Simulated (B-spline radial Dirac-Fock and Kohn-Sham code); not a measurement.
L1 emission of Fr⁺

System: Fr⁺ in the configuration [Xe] 4f14 5d10 6s2 6p6, inside a Watson sphere of charge -1 and radius 1.8 Å (a model of the Madelung potential; inside it an electron's potential energy is raised by 8.0 eV).

Input file task.json (cfg lists n, l and occupation; rrms is the nuclear radius in fm):

```json
{"items": [{
  "Z": 87,
  "q": 1,
  "cfg": [[1, 0, 2], [2, 0, 2], [2, 1, 6], [3, 0, 2], [3, 1, 6], [3, 2, 10], [4, 0, 2], [4, 1, 6], [4, 2, 10], [4, 3, 14], [5, 0, 2], [5, 1, 6], [5, 2, 10], [6, 0, 2], [6, 1, 6]],
  "A": 223,
  "rrms": 5.6951,
  "watson": [-1, 1.8],
  "do": ["binding", "quiet", "decay"],
  "holes": ["K", "L1", "L2", "L3", "M1", "M2", "M3", "M4", "M5", "N1", "N2", "N3", "N4", "N5", "N6", "N7"]
}]}
```

Run with: `python xray_run.py task.json out`

Method: one-electron (LDA, Dirac) transition rates at Dirac-Fock energies. Computed with a radial B-spline solver.

```
       line  multipole  energy (eV)  width (meV)  share (%)
      L1-L2         E1        739.7        0.261     0.0141
      L1-L3         E1       3615.0         75.9       4.11
Lβ4 (L1-M2)         E1      14318.1          630       34.1
Lβ3 (L1-M3)         E1      14976.7          623       33.8
      L1-M4         E2      15508.4         26.0       1.41
      L1-M5         E2      15643.6         38.7       2.10
Lγ2 (L1-N2)         E1      17631.0          166       8.99
Lγ3 (L1-N3)         E1      17799.0          183       9.91
      L1-N4         E2      18037.0         4.10      0.222
      L1-N5         E2      18068.2         6.54      0.354
      L1-O2         E1      18459.5         37.3       2.02
Lγ4 (L1-O3)         E1      18495.1         41.3       2.24
      L1-O4         E2      18579.2        0.645     0.0350
      L1-O5         E2      18584.2         1.04     0.0561
      L1-P2         E1      18627.8         5.72      0.310
      L1-P3         E1      18632.8         5.97      0.323
```

The listed lines hold 100.0 % of the radiative rate. The radiative width is 1.85 eV in the length form and 1.86 eV in the velocity form; the two differ because the transition energies are not eigenvalue differences of the potential that gave the orbitals.
